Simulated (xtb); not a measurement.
C4F5, charge +1, singlet, geometry from GFN2-xTB (a state made from the parent by changing its charge); xtb with GFN1-xTB.

Here is a job for xtb.
```
$ xtb mol.xyz --gfn 1 --chrg 1 --hess --json

# file mol.xyz
9

F      3.08265811    -0.16194009     0.71814733
C      2.27790735    -0.21138593    -0.24955280
F      2.81326654    -0.39316173    -1.37513859
C      0.90833619    -0.07520646    -0.08864941
C     -0.29348677     0.04953460     0.05394729
C     -1.78196693     0.17293999     0.20454533
F     -2.09684857     0.46816293     1.44735152
F     -2.21882379     1.11924697    -0.60657563
F     -2.32077882    -0.98956287    -0.13064493
```

It wrote (shortened):

```
   ID    Z sym.   atoms
    1    9 F      1, 3, 7-9
    2    6 C      2, 4-6

           -------------------------------------------------
          |                Calculation Setup                |
           -------------------------------------------------

           -------------------------------------------------
          |                 G F N 1 - x T B                 |
           -------------------------------------------------

          ...................................................
          :                      SETUP                      :
          :.................................................:
          :  # basis functions                  36          :
          :  # atomic orbitals                  36          :
          :  # shells                           18          :
          :  # electrons                        50          :
          :  # halogen bonds                     0          :
          :  max. iterations                   250          :
          :  Hamiltonian                  GFN1-xTB          :
          :  restarted?                      false          :
          :  GBSA solvation                  false          :
          :  PC potential                    false          :
          :  electronic temp.          300.0000000     K    :
          :  accuracy                    1.0000000          :
          :  -> integral cutoff          0.2500000E+02      :
          :  -> integral neglect         0.1000000E-07      :
          :  -> SCF convergence          0.1000000E-05 Eh   :
          :  -> wf. convergence          0.2000000E-04 e    :
          :  Broyden damping             0.4000000          :
          :  net charge                          1          :
          :  unpaired electrons                  0          :
          ...................................................

 iter      E             dE          RMSdq      gap      omega  full diag
   1    -33.5108934 -0.335109E+02  0.841E+00    4.29       0.0  T
   2    -33.6913710 -0.180478E+00  0.506E+00    2.67       1.0  T
   3    -33.6896568  0.171423E-02  0.278E+00    2.91       1.0  T
   4    -33.7024374 -0.127806E-01  0.126E+00    1.86       1.0  T
   5    -33.7191229 -0.166854E-01  0.107E-01    2.17       1.0  T
   6    -33.7192548 -0.131944E-03  0.344E-02    2.34       1.0  T
   7    -33.7192686 -0.138114E-04  0.825E-03    2.33       4.0  T
   8    -33.7192685  0.841937E-07  0.689E-03    2.33       4.8  T
[...]
         :: total energy             -33.508912778948 Eh    ::
[...]
       4    143.43    -0.82217 ( 98.54%)    -0.74430 (  1.46%)    -0.82103
       5    198.75    -0.63943 ( 99.60%)    -0.64769 (  0.40%)    -0.63946
       6    297.37    -0.42684 ( 99.92%)    -0.52833 (  0.08%)    -0.42692
   ------------------------------------------------------------------------

   temp. (K)  partition function   enthalpy   heat capacity  entropy
                                   cal/mol     cal/K/mol   cal/K/mol   J/K/mol
 298.15  VIB   380.                 3613.687     21.251     23.084
         ROT  0.701E+06              888.752      2.981     29.731
         INT  0.267E+09             4502.439     24.232     52.816
         TR   0.166E+28             1481.254      4.968     40.766
         TOT                        5983.6933    29.1997    93.5820   391.5471

       T/K    H(0)-H(T)+PV         H(T)/Eh          T*S/Eh         G(T)/Eh
   ------------------------------------------------------------------------
    298.15    0.953562E-02    0.429204E-01    0.444638E-01   -0.154344E-02
   ------------------------------------------------------------------------

         :::::::::::::::::::::::::::::::::::::::::::::::::::::
         ::                  THERMODYNAMIC                  ::
         :::::::::::::::::::::::::::::::::::::::::::::::::::::
         :: total free energy         -33.510456223911 Eh   ::
         ::.................................................::
         :: total energy              -33.508912778948 Eh   ::
         :: zero point energy           0.033384767652 Eh   ::
         :: G(RRHO) w/o ZPVE           -0.034928212615 Eh   ::
         :: G(RRHO) contrib.           -0.001543444963 Eh   ::
         :::::::::::::::::::::::::::::::::::::::::::::::::::::

           -------------------------------------------------
          | TOTAL ENERGY              -33.508912778948 Eh   |
          | TOTAL ENTHALPY            -33.465992389095 Eh   |
          | TOTAL FREE ENERGY         -33.510456223911 Eh   |
          | GRADIENT NORM               0.018930932737 Eh/α |
          | HOMO-LUMO GAP               2.330161527684 eV   |
           -------------------------------------------------
########################################################################
[WARNING] Runtime exception occurred
-1- hessian_numhess: Hessian on incompletely optimized geometry!
########################################################################

normal termination of xtb
```
